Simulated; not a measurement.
Reactions of `CC(F)OC(F)F`.

Isolated molecules relaxed with PBE0-D4/def2-TZVP; ΔE leaves out vibrations. CCSD(T)/CBS adds triple-zeta CCSD(T) − MP2 to the extrapolated MP2 energy (def2 sets, frozen cores). This one scheme is used for every species. Functionals use def2-TZVPP. B3LYP here is the variant with VWN-RPA as its local correlation; programs differ in this. Elements past krypton have def2 core potentials. For Sn outer-core shells are correlated without core-valence functions, which leaves a few kJ/mol of doubt a bond. Each species was taken in one conformer, which may not be the lowest.

```json
{"reaction": "`CC(F)OC(F)F` + `BN` → `BNC(C)F` + `OC(F)F`", "CCSD(T)/CBS(def2) (kcal/mol)": "?"}
{"reaction": "`CC(F)OC(F)F` + `N=CS` → `CSC=N` + `FCOC(F)F`", "CCSD(T)/CBS(def2) (kcal/mol)": "5.0"}
{"reaction": "`CC(F)OC(F)F` + BH₃ → `BC(F)F` + `CC(O)F`", "CCSD(T)/CBS(def2) (kcal/mol)": "?"}
{"reaction": "`CC(F)OC(F)F` + ethanol → `CCOC(F)F` + `CC(O)F`", "CCSD(T)/CBS(def2) (kcal/mol)": "-3.5"}
{"reaction": "`CC(F)OC(F)F` + `C=N` → `CC(F)C=N` + `OC(F)F`", "CCSD(T)/CBS(def2) (kcal/mol)": "-8.4"}
{"reaction": "`CC(F)OC(F)F` + `[SH][SnH2][Cl]` → `C[S][SnH2][Cl]` + `FCOC(F)F`", "CCSD(T)/CBS(def2) (kcal/mol)": "9.6"}
```

Problem. Fill in the missing values. (An estimate is asked.)

Solution. Computed: `CC(F)OC(F)F` + `BN` → `BNC(C)F` + `OC(F)F`: -3.1 kcal/mol; `CC(F)OC(F)F` + BH₃ → `BC(F)F` + `CC(O)F`: -1.6 kcal/mol.

Largest T1 diagnostic: 0.014, for `N=CS`.

Wall times of runs on species here (4 to 12 atoms): PBE0-D4/def2-TZVPP single point (16 runs), 0.45 to 10 s each on 2 to 4 threads, plus one NVIDIA H100 GPU for one of the runs; PBE0-D4/def2-TZVP vibrational analysis (13 runs), 3.5 s to 5.9 min each on 2 to 4 threads. They ran on various AMD EPYC, Arm Neoverse and Intel Xeon processors (where recorded). Some hosts and some GPUs were shared with other jobs. The program was a development build.
